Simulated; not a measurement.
**A family of molecules: the HOMO–LUMO gap**

Gas-phase molecules, one atom swapped for its congeners: C2H6OZn `C[O][Zn][CH3]`; C2H6SZn `C[S][Zn][CH3]`; C2H6SeZn `[CH3][Zn][Se]C`; C2H6TeZn `[CH3][Zn][Te]C`. All are singlets with charge 0.

Shapes, held fixed at every level: PBE0-D4/def2-TZVP. Programs: an electronic-structure code. Values in eV.

(1) How should the HOMO–LUMO gap change along the series?

Results:

(1) At wB97X-V/def2-TZVPP the HOMO–LUMO gap falls at every step, from 11.09 to 8.85 eV. Every level shows the same order. For atoms past krypton def2 sets carry core potentials with scalar relativity. Relativity is left out for Se, Zn. Orbital gaps aren't excitation energies, and the LUMO depends on the basis.

| level | C2H6OZn | C2H6SZn | C2H6SeZn | C2H6TeZn |
| --- | --- | --- | --- | --- |
| SPW92/def2-TZVPP | 4.57 | 3.96 | 3.68 | 3.12 |
| PBE-D4/def2-TZVPP | 4.57 | 4.04 | 3.74 | 3.17 |
| B3LYP-D4/def2-TZVPP | 6.33 | 5.48 | 5.11 | 4.46 |
| PBE0-D4/def2-TZVPP | 6.85 | 5.97 | 5.59 | 4.90 |
| wB97M-V/def2-TZVPP | 10.60 | 9.58 | 9.19 | 8.48 |
| wB97X-V/def2-TZVPP | 11.09 | 10.07 | 9.63 | 8.85 |

Cost: 24 timed runs behind this (inputs of 10 atoms) needed 0.95 to 27 s of wall time each (median 4.8 s), on 2 to 4 threads of various AMD EPYC, Arm Neoverse and Intel Xeon processors. The hosts were shared, and the program was a development build.
